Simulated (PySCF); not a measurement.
One of the candidates below gave these computed data.

All candidates are CH12OSi4.

| technique | computed result |
| --- | --- |
| NMR, other nuclei | isotropic shieldings of nuclei other than C and H, by class: 324 (1 O), 354 (1 Si), 392 (1 Si), 423 (1 Si), 469 (1 Si) ppm [GIAO PBE0/pcSseg-1] |
| Dipole | 0.70 D [wB97X-D/def2-SVPD] |
| 13C NMR | chemical shifts (computed TMS as zero) by class: -2.4 (1 C) ppm [GIAO PBE0/pcSseg-1] |
| Polarisability | 123.5 au [wB97X-D/def2-SVPD] |
| Rotational structure | rotational constants A, B, C: 1.428, 1.001, 0.628 GHz [GFN2-xTB] |
| UV, strongest line | among the 8 lowest singlet transitions: S8 at 8.09 eV (153 nm, f = 0.357) [TDDFT wB97X-D/def2-SVPD] |
| Triplet | lowest triplet excitation (Tamm–Dancoff): 5.88 eV [TDA wB97X-D/def2-SVPD] |

Electronic properties: PySCF, gas phase, density fitting. Levels stand in brackets. One conformer (not necessarily the lowest) at the GFN2-xTB geometry, without solvent, vibrations or thermal averaging. NMR values are class means; diastereotopic atoms form classes of their own.

Question: Which candidate is it?
A. `CO[SiH2][SiH]([SiH3])[SiH3]`
B. `C[Si]([SiH3])([SiH3])[SiH2]O`
C. `[SiH3]C[Si@H]([SiH3])O[SiH3]`

Answer: C. It is `[SiH3]C[Si@H]([SiH3])O[SiH3]`. Numbering: `[SiH3:1][CH2:2][Si@H:3]([SiH3:4])[O:5][SiH3:6]`. Its formula, CH12OSi4, gives 0 degrees of unsaturation, so no ring and no π bond. The one carbon: sp3 carbon bound to silicon [C2] (-2.4 ppm). The other shieldings belong to: 324 ppm, siloxane oxygen [O5]; 354 ppm, oxygen-bound silicon [Si3]; 392 ppm, oxygen-bound silicon [Si6]; 423 ppm, SiH3 silicon [Si1]; 469 ppm, SiH3 silicon [Si4]. The optimised geometry has point group C1 and is an asymmetric top.

The others, at the same levels:
- `CO[SiH2][SiH]([SiH3])[SiH3]` fails: its computed 13C shifts are 56.7 (1 C) ppm, lowest triplet excitation (Tamm–Dancoff) is 5.62 eV (against 5.88 eV) and strongest line among the 8 lowest singlet transitions is S7 at 7.35 eV (169 nm, f = 0.235) (against S8 at 8.09 eV).
- `C[Si]([SiH3])([SiH3])[SiH2]O` fails: its computed 13C shifts are -8.2 (1 C) ppm, lowest triplet excitation (Tamm–Dancoff) is 5.37 eV (against 5.88 eV) and static isotropic polarisability is 133.7 au (against 123.5 au).

Each candidate is one conformer, not necessarily the lowest. Dipoles, sizes and rotational constants follow the conformer. The torsions of the flexible species, by atom-mapped SMILES:
- `[SiH3:1][CH2:2][Si@H:3]([SiH3:4])[O:5][SiH3:6]`: Si1–C2–Si3–Si4 175°, C2–Si3–O5–Si6 -19°
- `[CH3:1][O:2][SiH2:3][SiH:4]([SiH3:5])[SiH3:6]`: C1–O2–Si3–Si4 180°, O2–Si3–Si4–Si5 -63°
- `[CH3:1][Si:2]([SiH3:3])([SiH3:4])[SiH2:5][OH:6]`: C1–Si2–Si5–O6 179°, H–O6–Si5–Si2 -179°

Wall-clock times with 18 atoms in the input: PBE0/pcSseg-1 NMR shielding (3 runs), 32 s to 1.9 min each; TDDFT wB97X-D/def2-SVPD (3 runs), 52 to 71 s each. They ran on one thread of various Arm Neoverse and Intel Xeon processors. This isn't a like-for-like benchmark. The hosts were shared, so the times are rough.
